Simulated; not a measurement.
Reactions of C₂H₇AlSi (`[AlH2][CH]1C[SiH2]1`).

Gas-phase electronic energies from the program, PBE0-D4/def2-TZVP geometries. CBS: MP2 limit from def2 TZ/QZ plus the TZ coupled-cluster correction, frozen cores. This one scheme is used for every species. def2 core potentials past Kr. For Sn outer-core shells are correlated without core-valence functions, which leaves a few kJ/mol of doubt a bond. Each species was taken in one conformer, which may not be the lowest.

```tsv
reaction	CCSD/CBS(def2) (kcal/mol)
`[AlH2][CH]1C[SiH2]1` + `N=CO` → `N=C[O][AlH2]` + `C1C[SiH2]1`	-23.1
`[AlH2][CH]1C[SiH2]1` + `NC[SiH2]N` → `NC[SiH2][NH][AlH2]` + `C1C[SiH2]1`	-19.1
`[AlH2][CH]1C[SiH2]1` + `N[SiH2]S` → `N[SiH2][S][AlH2]` + `C1C[SiH2]1`	-24.9
`[AlH2][CH]1C[SiH2]1` + `N[Si]1(Cl)CO1` → `[AlH2][NH][Si]1(Cl)CO1` + `C1C[SiH2]1`	-19.2
`[AlH2][CH]1C[SiH2]1` + H₂O → `OC1C[SiH2]1` + `[AlH3]`	31.7
`[AlH2][CH]1C[SiH2]1` + CH₃OH → `C[O][AlH2]` + `C1C[SiH2]1`	-26.9
`[AlH2][CH]1C[SiH2]1` + `[SnH4]` → `[SnH3][CH]1C[SiH2]1` + `[AlH3]`	7.7
```

Question: Give the CCSD(T)/CBS values in the same order. (An estimate is asked.)

Answer: The calculation gave: -22.1, -18.4, -24.6, -18.7, 32.6, -26.0, 8.0 kcal/mol.

Largest T1 diagnostic: 0.015, for `N=C[O][AlH2]`.

Wall-clock times of runs on species here (3 to 14 atoms): PBE0-D4/def2-TZVP relaxation (17 runs), 0.8 s to 3.4 min each; PBE0-D4/def2-TZVP vibrational analysis (12 runs), 0.8 s to 3.6 min each. They ran on 2 to 4 threads of various AMD EPYC, Arm Neoverse and Intel Xeon processors (where recorded). Some hosts were shared, and the program was a development build.
